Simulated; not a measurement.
The gradient vanishes at this geometry of CH3OSi (charge +1).

```xyz
6

C     -0.9760    -0.2924     0.1929
Si     0.7926     0.1620     0.1019
O     -0.7248     0.1101    -0.9782
H     -1.9729    -0.6292     0.5211
H      1.7382    -0.9059    -0.2781
H      1.1429     1.5554     0.4402
```
Charge +1, spin multiplicity 1.

### Question
Minimum or saddle, according to PBE/def2-TZVP, restricted?

### Answer
Minimum. Vibrational wavenumbers (cm⁻¹): 453, 498, 592, 635, 773, 859, 871, 1206, 1501, 2242, 2306, 3041. Another start of this set ends 88.4 kJ/mol lower at this level (bonds 3 C–H, 1 C–Si, 1 O–Si; C3v).
